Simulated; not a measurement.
Reaction (ligand exchange at a B–N bond): `BN([SiH3])[SiH2]C` + `C[SiH](O)F` → `BO[SiH](C)F` + `C[SiH2]N[SiH3]`

Computed with an electronic-structure code on PBE0-D4/def2-TZVP structures; ΔE is electronic, products minus reactants. CCSD(T)/CBS adds triple-zeta CCSD(T) − MP2 to the extrapolated MP2 energy (def2 sets, frozen cores). DFT in def2-TZVPP. One conformer a species, not always the lowest.

`BN([SiH3])[SiH2]C`:

Cartesian coordinates in Å:
```
B -0.114 -1.323 -1.313
N 0.461 -0.304 -0.531
Si 1.570 0.872 -1.199
Si 0.022 -0.225 1.173
C -1.740 0.329 1.391
H -0.864 -2.107 -0.794
H 0.137 -1.411 -2.481
H 2.919 0.713 -0.596
H 1.644 0.682 -2.667
H 1.088 2.244 -0.886
H 0.238 -1.556 1.794
H 0.955 0.755 1.798
H -1.895 1.316 0.947
H -2.425 -0.374 0.912
H -1.997 0.387 2.451
```

`C[SiH](O)F`:

Z-matrix (Å, degrees):
```
C
Si 1 1.851
H 1 1.093 2 110.5
H 1 1.093 2 110.6 3 -119.8
H 1 1.093 2 111.4 3 119.7
O 2 1.634 1 113.2 3 179.7
F 2 1.601 1 107.2 3 -59.2
H 2 1.477 1 113.7 3 59.6
H 6 0.958 2 119.0 1 51.4
```

`BO[SiH](C)F`:

```xyz
11

B     2.124    0.690    0.536
O     0.801    0.758    0.278
Si   -0.421   -0.334    0.447
C    -1.531   -0.228   -1.018
F    -1.229    0.080    1.757
H     2.787    1.669    0.345
H     2.606   -0.336    0.940
H     0.148   -1.680    0.688
H    -1.906    0.790   -1.141
H    -0.994   -0.508   -1.927
H    -2.385   -0.900   -0.905
```

`C[SiH2]N[SiH3]`:

Cartesian coordinates in Å:
```
C 2.119 -0.511 0.215
Si 0.539 0.248 0.853
N -0.560 0.670 -0.414
Si -2.118 0.010 -0.745
H 2.790 -0.757 1.044
H 1.913 -1.427 -0.344
H 2.646 0.180 -0.448
H 0.888 1.457 1.654
H -0.184 -0.715 1.726
H -0.285 1.448 -0.997
H -2.188 -1.338 -0.126
H -2.321 -0.098 -2.215
H -3.238 0.832 -0.204
```

Task: Is it downhill or uphill in electronic energy at CCSD(T)/CBS, and by how much? (An estimate is asked.)

Result: Computed: Downhill: ΔE = -7.2 kJ/mol.

Task: What do these levels give: r2SCAN, MP2/def2-TZVPP, SCS-MP2/def2-TZVPP, MP2/def2-QZVPP, MP2/CBS(def2), CCSD/CBS(def2)? (Estimate.)

Result: The calculation gave: r2SCAN -9.4, MP2/def2-TZVPP -5.0, SCS-MP2/def2-TZVPP -9.5, MP2/def2-QZVPP -5.4, MP2/CBS(def2) -5.1, CCSD/CBS(def2) -10.4 kJ/mol.

Largest T1 diagnostic among the species: 0.012.

In def2-TZVPP, CCSD(T) changes the Hartree–Fock value by +20.8 kJ/mol (the triples alone add +3.2 kJ/mol) and MP2 changes it by +22.9 kJ/mol. The D4 term adds +6.2 kJ/mol with B3LYP and +3.3 kJ/mol with PBE0; it sums over pairs of atoms, weighted by their polarisabilities, and B3LYP, whose exchange is more repulsive, gets the larger term.

B3LYP here is the variant with VWN-RPA as its local correlation; programs differ in this.

Wall times of runs on species here (9 to 15 atoms): PBE0-D4/def2-TZVPP single point (4 runs), 2 to 3 s each on 2 to 4 threads, plus one NVIDIA H100 GPU for one of the runs; MP2/def2-QZVPP single point (4 runs), 3.6 to 18 s each on 2 to 4 threads, plus one NVIDIA H100 GPU for one of the runs; PBE0-D4/def2-TZVP relaxation (4 runs), 17 to 36 s each on 2 to 4 threads, plus one NVIDIA H100 GPU for one of the runs; CCSD(T)/def2-TZVPP single point (4 runs), 5.5 s to 2.3 min each on 2 to 4 threads, plus one NVIDIA H100 GPU for one of the runs; PBE0-D4/def2-TZVP vibrational analysis (3 runs), 90 s to 1.8 min each on 2 to 4 threads, plus one NVIDIA H100 GPU for one of the runs. They ran on various AMD EPYC, Arm Neoverse and Intel Xeon processors (where recorded). Some hosts and some GPUs were shared, so the times are rough. The program was a development build.
